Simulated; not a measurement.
All-electron atom: Pa76+ in [Ne] 3s2 3p3. All-electron calculation, scalar-relativistic Kohn-Sham, BLYP, spin-unpolarised, spherical densities, finite nucleus; Fermi nuclear charge, rms radius 5.6995 fm. Program: a radial shooting solver on a logarithmic mesh with Libxc functionals.

Normalised radial functions P(r) = r R(r), r in bohr:

r             1s       2s
0.001983  4.5170   1.7137
0.002218  4.8092   1.8139
0.002501  5.1288   1.9202
0.002797  5.4302   2.0164
0.003154  5.7523   2.1139
0.003528  6.0476   2.1968
0.003977  6.3525   2.2732
0.004449  6.6199   2.3289
0.005016  6.8801   2.3670
0.00561   7.0904   2.3772
0.006326  7.2712   2.3548
0.007132  7.3955   2.2908
0.007978  7.4511   2.1871
0.008995  7.4360   2.0219
0.01006   7.3445   1.8112
0.01134   7.1566   1.5194
0.01269   6.8938   1.1819
0.01431   6.5184   0.7492
0.016     6.0843   0.2812
0.01804   5.5392  -0.2824
0.02018   4.9693  -0.8553
0.02275   4.3134  -1.5013
0.02545   3.6813  -2.1119
0.02869   3.0093  -2.7441
0.03209   2.4119  -3.2818
0.03618   1.8282  -3.7649
0.04047   1.3539  -4.0964
0.04563   0.9332  -4.2938
0.05104   0.6256  -4.3128
0.05755   0.3826  -4.1513
0.06437   0.2263  -3.8426
0.07258   0.1190  -3.3732
0.08183   0.0571  -2.8084
0.09153   0.0262  -2.2468
0.1032    0.0101  -1.6641
0.1154    0.0037  -1.1806
0.1301    0.0011  -0.7584
0.1456    0.0003  -0.4642
0.1641    0.0001  -0.2500
0.1836    0.0000  -0.1273
0.207     0.0000  -0.0550
0.2315    0.0000  -0.0223
0.261     0.0000  -0.0073
0.292     0.0000  -0.0022
0.3292    0.0000  -0.0005
0.3682    0.0000  -0.0001
0.4151    0.0000  0.0000
0.4643    0.0000  0.0000
0.5236    0.0000  0.0000
0.5856    0.0000  0.0000
0.6603    0.0000  0.0000
0.7385    0.0000  0.0000
0.8327    0.0000  0.0000

1s: eigenvalue -119933 eV, 0 radial nodes, <r> = 0.0139 bohr, 90 % of the charge inside 0.0257 bohr. 2s: eigenvalue -27785 eV, 1 radial node at r = 0.0170 bohr, <r> = 0.0577 bohr, 90 % of the charge inside 0.0899 bohr.

The run behind this took 0.06 s of wall time on one thread (processor not recorded).
